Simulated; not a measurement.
Reactions of `[OH][Zn][SiH3]`.

Program: an electronic-structure code. Geometries: PBE0-D4/def2-TZVP. ΔE: electronic, gas phase. CCSD(T)/CBS adds triple-zeta CCSD(T) − MP2 to the extrapolated MP2 energy (def2 sets, frozen cores). DFT in def2-TZVPP. Elements past krypton have def2 core potentials. For Se, Te outer-core shells are correlated without core-valence functions, which leaves a few kJ/mol of doubt a bond. Scalar relativity is left out up to krypton. Each species was taken in one conformer, which may not be the lowest. Close contacts that the SMILES don't draw, and that count in the energies: H···B 1.34 Å in `BB[SiH2]O`.

```csv
reaction,B2PLYP (kcal/mol),CCSD/CBS(def2) (kcal/mol),MP2/CBS(def2) (kcal/mol),ωB97M-V (kcal/mol)
`[OH][Zn][SiH3]` + `ClC[TeH]` → `[SiH3][Zn][Cl]` + `OC[TeH]`,-19.9,-20.3,-17.6,-20.8
`[OH][Zn][SiH3]` + `C=C=C[SeH]` → `[OH][Zn][SeH]` + `C=C=C[SiH3]`,-30.7,-33.4,-33.8,-31.1
`[OH][Zn][SiH3]` + `CS[SiH](N)F` → `[NH2][Zn][OH]` + `CS[SiH](F)[SiH3]`,23.9,24.0,23.3,26.0
`[OH][Zn][SiH3]` + `BB[SiH2]O` → `O[SiH2][Zn][SiH3]` + `BBO`,-18.1,-17.1,-9.1,-16.1
`[OH][Zn][SiH3]` + `CC[SiH2]O[SiH3]` → `[OH][Zn][O][SiH3]` + `CC[SiH2][SiH3]`,22.1,21.5,21.5,23.9
`[OH][Zn][SiH3]` + `O=CO[SiH3]` → `O=C[SiH2][Zn][OH]` + silanol,12.3,10.4,11.0,12.1
```

Question: Give the CCSD(T)/CBS values in the same order. (Estimate.)

Answer: Computed: -19.5, -32.5, 23.3, -13.6, 21.0, 10.6 kcal/mol.

Largest T1 diagnostic: 0.017, for `O=C[SiH2][Zn][OH]`.

Wall times of runs on species here (5 to 15 atoms): PBE0-D4/def2-TZVPP single point (19 runs), 1 to 8 s each on 2 to 4 threads, plus one NVIDIA H100 GPU for one of the runs; PBE0-D4/def2-TZVP vibrational analysis (14 runs), 22 s to 3.1 min each on 2 to 4 threads. They ran on various AMD EPYC, Arm Neoverse and Intel Xeon processors (where recorded). Some hosts and some GPUs were shared with other jobs. The program was a development build.
